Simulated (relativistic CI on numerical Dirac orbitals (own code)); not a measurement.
Radial parameters of Hs⁵⁸⁺

Calculated at this level of theory: Dirac-Coulomb-Breit CI, orbitals from a KLI potential per configuration, model QED (radiative potential, 1s self-energy scaled to tabulated hydrogen-like ionisation energies), unscaled Slater integrals (own radial code, finite nucleus).

Slater integrals F^k, G^k are unscaled and averaged over j, outside the closed core [Ar] 3d10; ζ comes from projecting the Hamiltonian with its Breit term on Σ l·s of the shell.

- 4s²4p⁶4d¹⁰4f⁴: F^2(4f,4f) = 449890, F^4(4f,4f) = 295730, F^6(4f,4f) = 217100, ζ(4f) = 83441 cm⁻¹; <r>(4f) = 0.2377, <r^2>(4f) = 0.06396 (bohr units).
- 4s²4p⁶4d¹⁰4f³5s: F^2(4f,4f) = 452200, F^4(4f,4f) = 297330, F^6(4f,4f) = 218310, ζ(4f) = 84456, G^3(4f,5s) = 60790 cm⁻¹; <r>(4f) = 0.2366, <r^2>(4f) = 0.06339, <r>(5s) = 0.4145, <r^2>(5s) = 0.1924 (bohr units).
- 4s²4p⁵4d¹⁰4f⁵: ζ(4p) = 3.6075e+06, F^2(4f,4f) = 449340, F^4(4f,4f) = 295340, F^6(4f,4f) = 216810, F^2(4p,4f) = 398930, G^2(4p,4f) = 310700, G^4(4p,4f) = 229200, ζ(4f) = 82794 cm⁻¹; <r>(4p) = 0.2529, <r^2>(4p) = 0.07304, <r>(4f) = 0.2379, <r^2>(4f) = 0.0641 (bohr units).

Averages of the first 10 configurations, taken without configuration mixing, which lowers the lowest level and can move excited configurations by several eV; other configurations of the list can lie among them:

```tsv
Configuration	Parity	States	Average energy above the lowest level (eV)
4s²4p⁶4d¹⁰4f⁴	even	1001	94.7
4s²4p⁶4d¹⁰4f³5s	odd	728	733.9
4s²4p⁵4d¹⁰4f⁵	even	12012	1208.2
4s²4p⁶4d¹⁰4f²5s²	even	91	1392.3
4s4p⁶4d¹⁰4f⁵	odd	4004	1883.7
4s²4p⁶4d¹⁰4f²5s5p	odd	1092	1674.8
4s²4p⁶4d¹⁰4f³5d	odd	3640	1299.4
4s²4p⁶4d⁹4f³5s²	odd	3640	1853.7
4s²4p⁶4d¹⁰4f²5p²	even	1365	1967.4
4s²4p⁶4d¹⁰4f³6s	odd	728	1789.4
```

Cost: the calculation behind this took 1.4 s (wall time) on one thread (processor not recorded).
